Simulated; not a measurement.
Neutral roentgenium, 111 electrons, occupied as [Rn] 5f14 6d10 7s1 (a chosen configuration; the ground configuration is not known).

Method: scalar-relativistic Kohn-Sham, BLYP, spin-polarised, spherical densities, finite nucleus; open shells are filled with parallel spins first (spin-orbit coupling, left out, can overturn this in heavy ions); Fermi nuclear charge, rms radius 6.05 fm (estimated from 0.836 A^(1/3) + 0.57 fm); computed with a radial shooting solver on a logarithmic mesh with Libxc functionals.

Energy parts (eV):
total: -1245812.97
kinetic: 1635646.57
electron-nucleus: -3308657.19
Hartree: 445497.01
exchange-correlation: -18299.36

Orbitals (lengths in bohr, moments of r in powers of bohr):
orbital  occ.  eigenvalue (eV)      <r^2>
1s up       1        -187493.3  0.0001453
1s down     1        -187493.3  0.0001453
2s up       1        -37990.11   0.002114
2s down     1        -37990.10   0.002114
2p up       3        -28735.25   0.002181
2p down     3        -28735.25   0.002181
3s up       1        -10148.34    0.01374
3s down     1        -10148.33    0.01374
3p up       3        -7675.916    0.01639
3p down     3        -7675.909    0.01639
3d up       5        -6143.620    0.01399
3d down     5        -6143.614    0.01399
4s up       1        -2875.890    0.06144
4s down     1        -2875.880    0.06144
4p up       3        -2075.630    0.07745
4p down     3        -2075.618    0.07745
4d up       5        -1492.545    0.08356
4d down     5        -1492.532    0.08356
4f up       7        -946.9349    0.07577
4f down     7        -946.9229    0.07577
5s up       1        -732.7409     0.2379
5s down     1        -732.7263     0.2379
5p up       3        -467.2280     0.3188
5p down     3        -467.2105     0.3188
5d up       5        -256.1201     0.4113
5d down     5        -256.0947     0.4113
5f up       7         -62.9344     0.6216
5f down     7         -62.9025     0.6213
6s up       1        -125.7745      1.007
6s down     1        -125.7411      1.007
6p up       3         -56.0336      1.613
6p down     3         -55.9561      1.608
6d up       5          -6.3925      4.162
6d down     5          -6.0610      4.133
7s up       1          -8.4900      7.587
7s down     0          -7.9869      7.715

The highest occupied level is 6d down at -6.061 eV. The configuration is held as typed, so some empty levels lie below it. Spin moment in Bohr magnetons: 1. The spin density at the nucleus is 1417 e/bohr^3 (1s 4, 2s 1, 3s 0, 4s -0, 5s 1, 6s 1, 7s 1410). The electron density at the nucleus is 3.698e+07 e/bohr^3 (large components only). The density falls to 0.001 e/bohr^3 at r = 4.37 bohr.

The calculation behind this took 0.36 s of wall time on one thread (processor not recorded).
